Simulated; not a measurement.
Consider the ligand exchange at the Si–C bond: `C=C([SiH3])[SiH2]O` + `OC(O)F` → `O[SiH2]OC(O)F` + `C=C[SiH3]`.

Computed with an electronic-structure code on PBE0-D4/def2-TZVP structures; ΔE is electronic, products minus reactants. CCSD(T)/CBS is the MP2 limit (def2-TZVPP, def2-QZVPP) plus CCSD(T) − MP2 in def2-TZVPP, frozen cores. Functionals use def2-TZVPP. Each species was taken in one conformer, which may not be the lowest.

`C=C([SiH3])[SiH2]O`:

Z-matrix (Å, degrees):
```
Si
C 1 1.865
H 1 1.488 2 110.7
H 1 1.488 2 110.7 3 119.0
H 1 1.488 2 109.3 3 -120.6
Si 2 1.863 1 121.4 3 -55.4
C 2 1.338 1 119.4 3 124.5
O 6 1.649 2 112.0 1 -172.4
H 6 1.491 2 108.5 1 -49.7
H 6 1.483 2 110.2 1 69.8
H 7 1.089 2 122.0 1 -179.9
H 7 1.089 2 122.5 1 -0.4
H 8 0.958 6 117.5 2 78.2
```

`OC(O)F`:

```xyz
7

O    -0.700   -0.182   -0.954
C    -0.141   -0.202    0.309
O     0.915    0.657    0.444
F     0.262   -1.489    0.484
H    -1.020    0.710   -1.120
H    -0.856    0.043    1.102
H     1.540    0.464   -0.265
```

`O[SiH2]OC(O)F`:

Z-matrix (Å, degrees):
```
Si
O 1 1.663
O 1 1.635 2 112.1
H 1 1.474 2 104.4 3 116.2
H 1 1.482 2 109.0 3 -123.4
C 2 1.365 1 124.6 3 44.1
H 3 0.959 1 117.1 2 -78.7
O 6 1.351 2 111.8 1 150.9
F 6 1.400 2 107.7 1 29.9
H 6 1.092 2 112.8 1 -86.6
H 8 0.965 6 108.1 2 -40.9
```

`C=C[SiH3]`:

Z-matrix (Å, degrees):
```
Si
C 1 1.859
H 1 1.488 2 110.8
H 1 1.487 2 109.0 3 -120.3
H 1 1.488 2 110.8 3 119.3
C 2 1.330 1 123.1 3 120.2
H 2 1.089 1 118.8 3 -59.8
H 6 1.087 2 122.2 1 -180.0
H 6 1.087 2 121.7 1 0.0
```

```json
{"level": "PBE0-D4", "ΔE (kcal/mol)": "-22.9"}
{"level": "ωB97X-V", "ΔE (kcal/mol)": "-25.5"}
{"level": "SCS-MP2/def2-TZVPP", "ΔE (kcal/mol)": "-25.8"}
{"level": "CCSD(T)/def2-TZVPP", "ΔE (kcal/mol)": "-25.1"}
```

(1) What does CCSD(T)/CBS give? (An estimate is asked.)

Largest T1 diagnostic among the species: 0.012.

Results:

(1) The program gave: -25.1 kcal/mol. The listed levels differ from it by 2.2, -0.4, -0.7, 0.0 kcal/mol.

The D4 term adds +1.1 kcal/mol with B3LYP and +0.6 kcal/mol with PBE0; it sums over pairs of atoms, weighted by their polarisabilities, and B3LYP, whose exchange is more repulsive, gets the larger term. In def2-TZVPP, CCSD(T) changes the Hartree–Fock value by +4.1 kcal/mol (the triples alone add +0.6 kcal/mol) and MP2 changes it by +4.3 kcal/mol.

B3LYP here is the variant with VWN-RPA as its local correlation; programs differ in this.

CCSD(T)/CBS has its own doubt, a few kJ/mol and more with outer-core shells, so smaller differences from it don't rank the levels.

Wall-clock times of runs on species here (7 to 13 atoms): PBE0-D4/def2-TZVPP single point (4 runs), 1.9 to 3.6 s each on 2 to 4 threads; wB97X-V/def2-TZVPP single point (4 runs), 5 to 9 s each on 2 to 4 threads; MP2/def2-QZVPP single point (4 runs), 12 to 28 s each on 2 to 4 threads; PBE0-D4/def2-TZVP relaxation (4 runs), 13 to 54 s each on 2 to 4 threads; PBE0-D4/def2-TZVP vibrational analysis (2 runs), 60 to 65 s each on 2 threads; CCSD(T)/def2-TZVPP single point (4 runs), 19 s to 5.9 min each on 2 to 4 threads. They ran on Arm Neoverse V1 or Arm Neoverse V2 (where recorded). Some hosts were shared with other jobs. The program was a development build.
